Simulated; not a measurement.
Reactions of BClH4SeSi (`[SiH3][Se]BCl`).

Computed with an electronic-structure code on PBE0-D4/def2-TZVP structures; ΔE is electronic, products minus reactants. CCSD(T)/CBS is the MP2 limit (def2-TZVPP, def2-QZVPP) plus CCSD(T) − MP2 in def2-TZVPP, frozen cores. This one scheme is used for every species. For Ga, Ge, Se outer-core shells are correlated without core-valence functions, which leaves a few kJ/mol of doubt a bond. Scalar relativity is left out up to krypton. Each species was taken in one conformer, which may not be the lowest.

Problem. Order these by ΔE at CCSD(T)/CBS, lowest first. (Best estimate.)
A. `[SiH3][Se]BCl` + `C[O][Ga]([OH])[SH]` → `C[O][Ga]([SH])[O][SiH3]` + `ClB[SeH]`
B. `[SiH3][Se]BCl` + `N=C(N)[SiH2]N` → `N[SiH2][Se][SiH3]` + `N=C(N)BCl`
C. `[SiH3][Se]BCl` + `N=CS` → `[SiH3]/N=C\S` + `ClB[SeH]`
D. `[SiH3][Se]BCl` + `[AlH3]` → `[SiH3][SeH]` + `[AlH2][BH]Cl`
E. `[SiH3][Se]BCl` + `N[Si]N` → `NB[Se][SiH3]` + `N[Si]Cl`
F. `[SiH3][Se]BCl` + `[NH2][GeH3]` → `[SiH3][Se][GeH3]` + `NBCl`
G. `[SiH3][Se]BCl` + H₂O → `OBCl` + `[SiH3][SeH]`

Solution. F (-127.8 kJ/mol), E (-77.0 kJ/mol), G (-64.5 kJ/mol), A (-40.6 kJ/mol), B (-15.4 kJ/mol), C (+21.3 kJ/mol), D (+103.9 kJ/mol).

Largest T1 diagnostic: 0.015, for `[SiH3]/N=C\S`.

Wall-clock times of runs on species here: PBE0-D4/def2-TZVP vibrational analysis (13 runs), 0.8 s to 3.1 min each. They ran on 2 to 4 threads of various Arm Neoverse and Intel Xeon processors (where recorded). Some shared hosts; development build.
